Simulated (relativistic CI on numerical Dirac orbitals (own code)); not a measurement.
## Inner-shell lines of Sm⁴²⁺

Method of calculation: Dirac-Coulomb-Breit CI, KLI orbitals optimised for each configuration, a model potential for QED, valence Slater integrals scaled by 0.85 (own radial code, finite nucleus).

Configurations in the expansion (outside the closed core 1s2 2s2 3s2 3p6): 2p6 3d2, 2p5 3d3, 2p5 3d2 4s, 2p5 3d2 4d. Levels of other configurations are missing.

The table holds the strongest lines. The upper levels have an inner-shell vacancy. Auger decay, open to those above the ionisation limit, is not computed, and radiative decays to configurations outside the model are missing too. Absolute energies can be off by a few tenths of a per cent, and at this charge the scaling can make term splittings too narrow, so close lines can change order. LS names give the leading component, which can be well under half, for lower levels too. Brackets number the levels in order of energy.

```tsv
λ (Å)	Upper	Lower	A (s⁻¹)	gA (s⁻¹)
2.10989	2p5 3d3 3G°_5 [69]	2p6 3d2 3F_4 [7]	2.42e+14	2.66e+15
2.10691	2p5 3d3 3F°_4 [48]	2p6 3d2 3F_3 [3]	3.03e+14	2.73e+15
2.1048	2p5 3d3 1H°_5 [58]	2p6 3d2 1G_4 [5]	4.34e+14	4.77e+15
2.10324	2p5 3d3 3G°_3 [31]	2p6 3d2 3F_2 [1]	6.16e+14	4.31e+15
2.10293	2p5 3d3 3D°_3 [78]	2p6 3d2 3P_2 [8]	4.56e+14	3.19e+15
2.1024	2p5 3d3 3F°_2 [33]	2p6 3d2 3F_2 [1]	8.70e+14	4.35e+15
2.10235	2p5 3d3 1G°_4 [66]	2p6 3d2 1G_4 [5]	1.02e+15	9.14e+15
2.10213	2p5 3d3 3F°_4 [77]	2p6 3d2 3F_4 [7]	1.08e+15	9.69e+15
2.10047	2p5 3d3 3F°_3 [60]	2p6 3d2 3F_3 [3]	3.89e+14	2.72e+15
2.10037	2p5 3d3 3D°_2 [67]	2p6 3d2 3P_2 [4]	5.45e+14	2.72e+15
2.10024	2p5 3d3 3D°_3 [70]	2p6 3d2 1G_4 [5]	8.44e+14	5.91e+15
2.09936	2p5 3d3 3F°_3 [63]	2p6 3d2 3F_3 [3]	3.89e+14	2.72e+15
2.09899	2p5 3d3 3D°_3 [79]	2p6 3d2 3F_4 [7]	1.00e+15	7.03e+15
1.91941	2p5 3d3 3F°_4 [92]	2p6 3d2 1G_4 [5]	7.48e+14	6.73e+15
1.91866	2p5 3d3 3G°_5 [106]	2p6 3d2 3F_4 [7]	5.79e+14	6.37e+15
1.91857	2p5 3d3 3G°_4 [107]	2p6 3d2 3F_4 [7]	3.86e+14	3.48e+15
1.91833	2p5 3d3 3D°_2 [90]	2p6 3d2 3F_3 [3]	7.16e+14	3.58e+15
1.91828	2p5 3d3 3F°_3 [108]	2p6 3d2 3F_4 [7]	4.11e+14	2.88e+15
1.91773	2p5 3d3 3D°_3 [111]	2p6 3d2 3P_2 [8]	4.11e+14	2.88e+15
1.91727	2p5 3d3 3D°_3 [95]	2p6 3d2 1G_4 [5]	5.14e+14	3.60e+15
```

The calculation behind this took 1.3 s (wall time) on one thread (processor not recorded).
